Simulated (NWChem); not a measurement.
System: AlH3O2Cl2; SMILES of its parts O.[OH][Al]([Cl])[Cl]

NWChem printed, in part:

```
             Northwest Computational Chemistry Package (NWChem) 7.3.0
             --------------------------------------------------------

 C1  symmetry detected

                             Geometry "geometry" -> ""
                             -------------------------

 Output coordinates in angstroms (scale by  1.889725989 to convert to a.u.)

  No.       Tag          Charge          X              Y              Z
 ---- ---------------- ---------- -------------- -------------- --------------
    1 Al                  13.0000    -0.19559372     0.04655769     0.18486896
    2 Cl                  17.0000     0.78908717     1.89228878    -0.07548917
    3 Cl                  17.0000     1.03230925    -1.68720149     0.09462584
    4 O                    8.0000    -1.62976522    -0.01632247     1.13124821
    5 H                    1.0000    -1.75031390     0.33941246     2.01179517
    6 O                    8.0000    -1.29837856    -0.33577668    -1.38249645
    7 H                    1.0000    -2.17207562    -0.42002222    -0.95859598
    8 H                    1.0000    -1.07348097    -1.19433077    -1.77183299

 Effective nuclear repulsion energy (a.u.)     356.8666196074

                                 NWChem DFT Module
                                 -----------------

 Summary of "ao basis" -> "ao basis" (spherical)
 ------------------------------------------------------------------------------
       Tag                 Description            Shells   Functions and Types
 ---------------- ------------------------------  ------  ---------------------
 Al                         def2-svp                 8       18   4s3p1d
 Cl                         def2-svp                 8       18   4s3p1d
 O                          def2-svp                 6       14   3s2p1d
 H                          def2-svp                 3        5   2s1p

            General Information
            -------------------
          SCF calculation type: DFT
          Wavefunction type:  closed shell.
          No. of atoms     :     8
          No. of electrons :    66
           Alpha electrons :    33
            Beta electrons :    33
          Charge           :     0
          Spin multiplicity:     1
          Use of symmetry is: off; symmetry adaption is: off
          Maximum number of iterations: 150
          AO basis - number of functions:    97
                     number of shells:    45
          Convergence on energy requested:  1.00D-06
          Convergence on density requested:  1.00D-05
          Convergence on gradient requested:  5.00D-04

              XC Information
              --------------
                      r^2SCAN Method XC Functional
               r^2SCAN metaGGA Exchange Functional  1.000
                     r^2SCAN Correlation Potential  1.000

             Grid Information
             ----------------
          Grid used for XC integration:  xfine
          Radial quadrature: Mura-Knowles
          Angular quadrature: Lebedev.
          Tag              B.-S. Rad. Rad. Pts. Rad. Cut. Ang. Pts.
          ---              ---------- --------- --------- ---------
          Al                  1.25      125           9.0      1454
          Cl                  1.00      125          11.0      1454
          O                   0.60      100          10.0      1454
          H                   0.35      100          11.0      1202
          Grid pruning is: on
          Number of quadrature shells:   875
          Spatial weights used:  Erf1

      Superposition of Atomic Density Guess
      -------------------------------------

 Sum of atomic energies:       -1311.31860037

      Non-variational initial energy
      ------------------------------

 Total energy =   -1312.452184
 1-e energy   =   -2524.967688
 2-e energy   =     855.648885
 HOMO         =      -0.440150
 LUMO         =       0.009569

     ---------------------------------------------
      Total Density - Mulliken Population Analysis
     ---------------------------------------------

    Atom       Charge   Shell Charges
 -----------   ------   -------------------------------------------------------
    1 Al  13    11.70   2.00  1.99  0.63  0.01  5.93  0.55  0.33  0.26
    2 Cl  17    17.48   2.00  1.99  1.23  0.72  5.94  2.19  3.41  0.01
    3 Cl  17    17.50   2.00  1.99  1.23  0.72  5.94  2.19  3.43  0.01
    4 O    8     8.90   1.99  1.10  0.64  3.15  2.01  0.00
    5 H    1     0.65   0.52  0.07  0.06
    6 O    8     8.47   1.99  1.08  0.58  2.99  1.84  0.00
    7 H    1     0.65   0.51  0.08  0.06
    8 H    1     0.65   0.51  0.08  0.06

[...]

                         DFT ENERGY GRADIENTS

    atom               coordinates                        gradient
                 x          y          z           x          y          z
   1 Al     -0.369619   0.087981   0.349352    0.000477   0.000111  -0.000032
   2 Cl      1.491159   3.575907  -0.142654   -0.000430  -0.000853   0.000183
   3 Cl      1.950782  -3.188349   0.178817   -0.000658   0.000825   0.000021
   4 O      -3.079810  -0.030845   2.137749   -0.000127   0.000728   0.001891
   5 H      -3.307614   0.641397   3.801742    0.000520  -0.000893  -0.002504
   6 O      -2.453580  -0.634526  -2.612539   -0.002018  -0.003015   0.000079
   7 H      -4.104628  -0.793727  -1.811484    0.002479   0.000638  -0.000748
   8 H      -2.028585  -2.256958  -3.348279   -0.000242   0.002460   0.001111
```

Level: r2SCAN/def2-SVP. All runs use the structure optimised with PBE0/def2-SVP.

**Question.** Which NWChem input produces such a log?

**Answer.** One answer among several that fit: the input that was run:
```
start job
memory heap 200 mb stack 900 mb global 1100 mb
geometry units angstroms noautoz
  Al    -0.198751     0.070434     0.146691
  Cl     0.777604     1.911514     0.464907
  Cl     1.061330    -1.604354    -0.212602
  O     -1.735554    -0.203116     0.867692
  H     -1.967980    -0.071103     1.786927
  O     -1.096923     0.095238    -1.588711
  H     -2.013870    -0.078781    -1.307533
  H     -0.811521    -0.645366    -2.144884
end
basis spherical
  * library def2-svp
end
dft
  xc r2scan
  grid xfine
  iterations 150
  mulliken
end
task dft gradient
```
